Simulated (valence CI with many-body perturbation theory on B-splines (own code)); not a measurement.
## Es XCIII: key properties

Method: relativistic CI+MBPT: five valence electrons over a frozen Dirac-Fock core [He], a basis of 11 s, 11 p, 10 d, 8 f, 5 g, 2 h functions for each j, with the one-electron correlation potential Σ1, the two-electron term Σ2, the three-electron term Σ3, Breit, model QED; selected CI, second order for the rest, scaled by the run's own slope (own B-spline code, finite nucleus).

No measured spectrum was set against this ion. As an estimate, large intervals hold to a few tenths of a per cent, small ones and those within an open d or f shell to about a per cent. Among the levels kept, up to 7900 cm⁻¹ of a level comes from second order outside the variational space, and about a tenth of that is noise between levels of different J, which matters for small intervals.

Levels are named by their leading jj configuration (3d3/2^4 stands for four electrons in 3d with j = 3/2), which in mixed levels can hold well under half, so a name can repeat and another be missing.

Rates and lifetimes use the calculated energies. Strong lines usually hold to 10 to 20 %, long lifetimes can be off by a factor of two.

Q: What is the ground level?

A: (2s^2 2p1/2^2 2p3/2) J=3/2, composition 50 % 2s2 2p3 2P° + 28 % 2s2 2p3 2D° + 23 % 2s2 2p3 4S°, g = 1.272.

Q: How well does LS coupling describe the low levels?

A: Among the lowest 20 levels the leading LS term, summed over configurations, holds 64 % on average. For single configurations the figures are 64 % in LS and 100 % in jj coupling. Terms mix most in the J = 3/2 level at 1272.7 Ry, where the leading one holds 36 %.

Q: Name the longest-lived excited levels whose lifetime is computed, and their main decay.

A: (2s^2 2p1/2 2p3/2^2) J=5/2 at 421.4 Ry lives 3.41 ps, mostly by M1 to (2s^2 2p1/2^2 2p3/2) J=3/2.

Q: Among levels below 2095.3 Ry, which E1 lines absorb most strongly from the ground level?

A: to (2s^2 2p1/2^2 3d5/2) J=5/2 at 0.06953 nm, f = 0.538; to (2s^2 2p1/2 2p3/2 3d3/2) J=5/2 at 0.05336 nm, f = 0.424; to (2s^2 2p1/2 2p3/2 3d3/2) J=3/2 at 0.05335 nm, f = 0.255.

Q: Where does the other parity begin?

A: At (2s 2p1/2^2 2p3/2^2) J=5/2, 461.5 Ry.

Cost: a run of the calculation behind this took 73 s (wall time) on one thread of AMD EPYC 9B45 (Zen 5). The host was shared with other jobs, which can slow a run.
